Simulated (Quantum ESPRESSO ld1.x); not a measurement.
The run below uses ld1.x (Quantum ESPRESSO 7.5).

```
 &input
    zed=101.0,
    iswitch=1,
    rel=2,
    dft='RXC-VWN',
    config='[Hg] 5f6',
    rel_dist='energy',
    lsmall=.true.,
    prefix='ld1',
    max_out_wfc=37,
    file_charge='ld1.rho',
 /
```

Command: `OMP_NUM_THREADS=1 ld1.x < ld1.in > ld1.out`

It prints (banner and zero overlaps left out):

```
     Program LD1 v.7.5 starts

     --------------------------- All-electron run ----------------------------

     dirac relativistic calculation

     atomic number is101.00
     dft =RXC-VWN   lsd =0 sic =0 latt =0  beta=0.20 tr2=1.0E-14
     Exchange-correlation= RXC-VWN
                           (   3   2   0   0   0   0   0)
     mesh =2153 r(mesh) =  99.57185 a.u. xmin = -8.00 dx = 0.00800
     1 Ry =  13.60569312 eV, c = 137.03599908

     n l j   nl                  e(Ry)          e(Ha)          e(eV)
     Spin orbit split results
     1 0 0.5 1S 1( 2.00)    -10679.9856     -5339.9928   -145308.6070
     2 0 0.5 2S 1( 2.00)     -2087.9001     -1043.9500    -28407.3280
     2 1 0.5 2P 1( 2.00)     -2018.5261     -1009.2630    -27463.4465
     2 1 1.5 2P 1( 4.00)     -1572.9856      -786.4928    -21401.5594
     3 0 0.5 3S 1( 2.00)      -558.5595      -279.2797     -7599.5889
     3 1 0.5 3P 1( 2.00)      -527.3919      -263.6959     -7175.5321
     3 1 1.5 3P 1( 4.00)      -422.0397      -211.0198     -5742.1424
     4 0 0.5 4S 1( 2.00)      -165.2821       -82.6411     -2248.7782
     4 1 0.5 4P 1( 2.00)      -150.9220       -75.4610     -2053.3980
     4 1 1.5 4P 1( 4.00)      -122.0909       -61.0454     -1661.1313
     3 2 1.5 3D 1( 4.00)      -375.2962      -187.6481     -5106.1646
     3 2 2.5 3D 1( 6.00)      -355.1122      -177.5561     -4831.5479
     5 0 0.5 5S 1( 2.00)       -54.2053       -27.1027      -737.5008
     5 1 0.5 5P 1( 2.00)       -48.2100       -24.1050      -655.9301
     5 1 1.5 5P 1( 4.00)       -40.4185       -20.2093      -549.9222
     4 2 1.5 4D 1( 4.00)      -100.0443       -50.0222     -1361.1724
     4 2 2.5 4D 1( 6.00)       -94.9280       -47.4640     -1291.5615
     6 0 0.5 6S 1( 2.00)       -22.9928       -11.4964      -312.8329
     5 2 1.5 5D 1( 4.00)       -31.6709       -15.8354      -430.9045
     5 2 2.5 5D 1( 6.00)       -30.4578       -15.2289      -414.3994
     4 3 2.5 4F 1( 6.00)       -65.7440       -32.8720      -894.4925
     4 3 3.5 4F 1( 8.00)       -64.3037       -32.1519      -874.8965
     5 3 2.5 5F 1( 6.00)       -20.2275       -10.1137      -275.2085
     5 3 3.5 5F 1( 0.00)       -19.9795        -9.9897      -271.8344
     Averaged results
     1 0     1S 1( 2.00)    -10679.9856     -5339.9928   -145308.6070
     2 0     2S 1( 2.00)     -2087.9001     -1043.9500    -28407.3280
     2 1     2P 1( 6.00)     -1721.4991      -860.7495    -23422.1884
     3 0     3S 1( 2.00)      -558.5595      -279.2797     -7599.5889
     3 1     3P 1( 6.00)      -457.1571      -228.5785     -6219.9389
     4 0     4S 1( 2.00)      -165.2821       -82.6411     -2248.7782
     4 1     4P 1( 6.00)      -131.7013       -65.8506     -1791.8868
     3 2     3D 1(10.00)      -363.1858      -181.5929     -4941.3946
     5 0     5S 1( 2.00)       -54.2053       -27.1027      -737.5008
     5 1     5P 1( 6.00)       -43.0157       -21.5078      -585.2582
     4 2     4D 1(10.00)       -96.9745       -48.4873     -1319.4058
     6 0     6S 1( 2.00)       -22.9928       -11.4964      -312.8329
     5 2     5D 1(10.00)       -30.9430       -15.4715      -421.0014
     4 3     4F 1(14.00)       -64.9210       -32.4605      -883.2948
     5 3     5F 1( 6.00)       -20.0857       -10.0429      -273.2804

     final scf error:  3.7E-15 reached in  35 iterations

     Etot =  -71351.335468 Ry,  -35675.667734 Ha, -970784.374289 eV

     Ekin =   92803.332411 Ry,   46401.666205 Ha, 1262653.661571 eV
     Encl = -187635.251161 Ry,  -93817.625581 Ha,-2552907.646357 eV
     Eh   =   24370.264526 Ry,   12185.132263 Ha,  331574.340462 eV
     Exc  =    -889.681243 Ry,    -444.840621 Ha,  -12104.729964 eV

     normalization and overlap integrals

     s(1S/1S) =  1.000000  <r> =   0.0118  <r2> =    0.0002  r(max) =   0.0068
     s(2S/2S) =  1.000000  <r> =   0.0488  <r2> =    0.0029  r(max) =   0.0418
     s(2P/2P) =  1.000000  <r> =   0.0390  <r2> =    0.0020  r(max) =   0.0299
     s(2P/2P) =  1.000000  <r> =   0.0505  <r2> =    0.0031  r(max) =   0.0392
     s(3S/3S) =  1.000000  <r> =   0.1277  <r2> =    0.0188  r(max) =   0.1192
     s(3P/3P) =  1.000000  <r> =   0.1193  <r2> =    0.0168  r(max) =   0.1100
     s(3P/3P) =  1.000000  <r> =   0.1398  <r2> =    0.0228  r(max) =   0.1291
     s(4S/4S) =  1.000000  <r> =   0.2750  <r2> =    0.0856  r(max) =   0.2631
     s(4P/4P) =  1.000000  <r> =   0.2720  <r2> =    0.0844  r(max) =   0.2589
     s(4P/4P) =  1.000000  <r> =   0.3109  <r2> =    0.1098  r(max) =   0.2967
     s(3D/3D) =  1.000000  <r> =   0.1198  <r2> =    0.0168  r(max) =   0.0992
     s(3D/3D) =  1.000000  <r> =   0.1257  <r2> =    0.0184  r(max) =   0.1040
     s(5S/5S) =  1.000000  <r> =   0.5532  <r2> =    0.3422  r(max) =   0.5320
     s(5P/5P) =  1.000000  <r> =   0.5681  <r2> =    0.3624  r(max) =   0.5449
     s(5P/5P) =  1.000000  <r> =   0.6444  <r2> =    0.4653  r(max) =   0.6144
     s(4D/4D) =  1.000000  <r> =   0.3039  <r2> =    0.1063  r(max) =   0.2828
     s(4D/4D) =  1.000000  <r> =   0.3149  <r2> =    0.1140  r(max) =   0.2920
     s(6S/6S) =  1.000000  <r> =   1.0711  <r2> =    1.2701  r(max) =   1.0417
     s(5D/5D) =  1.000000  <r> =   0.6900  <r2> =    0.5378  r(max) =   0.6446
     s(5D/5D) =  1.000000  <r> =   0.7130  <r2> =    0.5737  r(max) =   0.6656
     s(4F/4F) =  1.000000  <r> =   0.2965  <r2> =    0.1020  r(max) =   0.2429
     s(4F/4F) =  1.000000  <r> =   0.3017  <r2> =    0.1055  r(max) =   0.2468
     s(5F/5F) =  1.000000  <r> =   0.8306  <r2> =    0.7889  r(max) =   0.7444
     s(5F/5F) =  1.000000  <r> =   0.8424  <r2> =    0.8110  r(max) =   0.7564

     ------------------------ End of All-electron run ------------------------
```

Run on one thread of a shared host, so times are rough (Intel(R) Xeon(R) Processor @ 2.60GHz): 0.87 s of CPU time, 0.97 s wall, 35 iterations on 2153 mesh points.
